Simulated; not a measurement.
Results of a calculation; reference values are marked as such.
Bk LXXXVIII, configuration [Ne] (the NIST ground configuration).

Level of theory: Dirac Kohn-Sham, PBEsol, spin-unpolarised, spherical densities, point nucleus (a radial shooting solver on a logarithmic mesh with Libxc functionals).

Energy parts (hartree):
total: -20622.1937
kinetic: 28045.9018
electron-nucleus: -49645.6520
Hartree: 1174.6245
exchange-correlation: -197.0681

Orbitals (lengths in bohr, moments of r in powers of bohr; r(max) is where P^2 peaks):
orbital,occ.,eigenvalue (hartree),r(max)
1s1/2,2,-5199.999,0.007330
2s1/2,2,-1253.062,0.04431
2p1/2,2,-1226.768,0.03107
2p3/2,4,-1036.936,0.04050

The highest occupied level is 2p3/2 at -28216 eV. For comparison, the ionisation energy in NIST's Atomic Spectra Database is 28380 eV (theoretical). In exact Kohn-Sham theory the highest level is minus the ionisation energy, but local and semilocal functionals leave it too shallow, through self-interaction and a potential that decays too fast; potentials with the right tail come closer.

Time and hardware: the calculation behind this needed 0.06 s on one thread (processor not recorded).
